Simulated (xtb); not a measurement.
Here is a job for xtb.
```
$ xtb mol.xyz --gfn 0 --gbsa chcl3 --json

# file mol.xyz
6

C     -0.01475717     0.01116275    -1.16276182
C      0.00347482    -0.00262846     0.27379184
N      0.01797420    -0.01359621     1.41624111
H     -0.00999740     1.04135020    -1.51688517
H      0.86504779    -0.50670455    -1.54285244
H     -0.91317570    -0.49067797    -1.52013028
```

**Question.** What does this run give for the partial charges in atom order, HOMO-LUMO gap, total energy?

**Answer.** 
```yaml
partial_charges_in_atom_order: C1 -0.51, C2 0.59, N3 -0.85, H4 0.26, H5 0.26, H6 0.26
HOMO-LUMO gap: 6.79 eV
total_energy: -8.8374 Eh
```
